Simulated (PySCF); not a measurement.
Isomers of C6H12AsP. Computed with PBE0-D3(BJ)/def2-SVP geometry optimisation, gas phase in PySCF 2.14.0. Energies are electronic, without zero-point or thermal terms, for one conformer each. No frequencies were run at this level. Point groups hold within 0.08 Å.

Problem. Rank from lowest to highest electronic energy at this level (kcal/mol).
A. `[CH3:1][As:2]([CH3:3])[P:4]1[CH:5]=[CH:6][CH2:7][CH2:8]1` with C1–As2–P4–C5 -73°, As2–P4–C5–C6 -89°, C5–C6–C7–C8 -19°, C6–C7–C8–P4 25°, As2–P4–C8–C7 77°
B. `[CH:1]#[C:2][CH2:3][P:4]([CH3:5])[As:6]([CH3:7])[CH3:8]` with C2–C3–P4–C5 68°, C3–P4–As6–C7 180°
C. `[CH3:1][As:2]([CH3:3])[P:4]1[CH2:5][CH:6]=[CH:7][CH2:8]1` with C1–As2–P4–C5 84°, As2–P4–C5–C6 85°, P4–C5–C6–C7 9°, C6–C7–C8–P4 -9°, As2–P4–C8–C7 -85°

Solution. C (0.0), A (0.0), B (39.0).

As drawn, the lowest has a C=C bond outside aromatic rings, which the highest lacks; the highest has a C≡C bond, which the lowest lacks. Neighbours under 2.5 kcal/mol apart (C[As](C)P1CC=CC1 and C[As](C)P1C=CCC1) can change places with a better method, another conformer or zero-point energy.

| SMILES | E (Eh) | E rel (kcal/mol) | dipole (D) | point group | A, B, C (MHz) |
| --- | --- | --- | --- | --- | --- |
| C[As](C)P1CC=CC1 | -2811.87004 | 0.0 | 0.20 | – | 2199, 876.6, 791.7 |
| C[As](C)P1C=CCC1 | -2811.87000 | 0.0 | 0.65 | C1 | 2218, 863.5, 786.6 |
| C#CCP(C)[As](C)C | -2811.80795 | 39.0 | 0.92 | C1 | 2479, 653.5, 575.3 |

Problem. How do the relative energies change in single points at PBE0/pcSseg-1 (no added dispersion term) on the same geometries?

Solution. 
```csv
SMILES,PBE0-D3(BJ)/def2-SVP (kcal/mol),PBE0/pcSseg-1 (kcal/mol),shift
C[As](C)P1CC=CC1,0.0,0.2,+0.2
C[As](C)P1C=CCC1,0.0,0.0,0.0
C#CCP(C)[As](C)C,39.0,36.1,-2.9
```

Each column counts from its own lowest isomer. C[As](C)P1C=CCC1 becomes the lowest; the largest shift is 2.9 kcal/mol.

Wall times with 20 atoms in the input: PBE0/pcSseg-1 NMR shielding (3 runs), 45 to 61 s each; PBE0-D3(BJ)/def2-SVP geometry optimisation (3 runs), 2.2 to 2.4 min each. They ran on one thread of various Arm Neoverse and Intel Xeon processors. Each time covers all that its run computed. The hosts were shared with other jobs, which can slow a run.
